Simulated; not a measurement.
An input meant for [In(NH3)6]3+ (InN6H18³⁺) (charge 3, singlet).

```yaml
crystal:
  periodic: [false, false, false]
  atoms:
    - {symbol: In, position_ang: [0.000261, 0.000348, -0.000113]}
    - {symbol: N, position_ang: [-0.007908, 0.016325, 2.337954]}
    - {symbol: H, position_ang: [0.849680, 0.393506, 2.764439]}
    - {symbol: H, position_ang: [-0.114701, -0.910487, 2.772904]}
    - {symbol: H, position_ang: [-0.761029, 0.576795, 2.760088]}
    - {symbol: N, position_ang: [-0.013441, -0.005690, -2.337695]}
    - {symbol: H, position_ang: [-0.827105, -0.478232, -2.755252]}
    - {symbol: H, position_ang: [0.794686, -0.470009, -2.774482]}
    - {symbol: H, position_ang: [-0.022895, 0.929662, -2.767328]}
    - {symbol: N, position_ang: [2.338050, -0.017390, 0.002075]}
    - {symbol: H, position_ang: [2.772930, 0.915233, -0.023615]}
    - {symbol: H, position_ang: [2.764199, -0.511138, -0.794195]}
    - {symbol: H, position_ang: [2.760885, -0.466151, 0.826357]}
    - {symbol: N, position_ang: [-2.337304, 0.005662, -0.028473]}
    - {symbol: H, position_ang: [-2.752227, 0.605666, -0.754791]}
    - {symbol: H, position_ang: [-2.780259, 0.327537, 0.843084]}
    - {symbol: H, position_ang: [-2.762796, -0.916594, -0.195733]}
    - {symbol: N, position_ang: [0.017213, 2.337125, 0.014069]}
    - {symbol: H, position_ang: [0.337559, 2.751819, 0.900118]}
    - {symbol: H, position_ang: [-0.901429, 2.773189, -0.145664]}
    - {symbol: H, position_ang: [0.624547, 2.768612, -0.696290]}
    - {symbol: N, position_ang: [0.003536, -2.335985, 0.011691]}
    - {symbol: H, position_ang: [-0.167294, -2.768513, -0.906662]}
    - {symbol: H, position_ang: [-0.704653, -2.763820, 0.624188]}
    - {symbol: H, position_ang: [0.889484, -2.757482, 0.323346]}
basis:
  gaussian: {orbitals: def2-SVP, fitting: {mean_field: cc-pVTZ-jkfit}}
total_charge: 3
hamiltonian: {xc: {name: HF}}
correlation: {active_space: {window: {electrons: 2, orbitals: 1}}}
scf: {omitted_lower_state_checks: [starts]}
output: {forces: true}
```

```sh
$ dft run in.yaml --threads 4 --pin off --events-out ev --progress --plain --max-ram 4787MiB
```

Shortened log:

```
Functional definition: HF
Error: [file] the basis set cc-pVTZ-JKFIT has no functions for In
```

In the def2 sets In takes a core potential; there is no spin–orbit coupling.

Time and hardware: the calculation behind this (25 atoms in its input) lasted 0.1 s of wall time on 4 threads of Intel Xeon at 2.5 GHz. The host was shared, so the time is rough. The program was a development build.
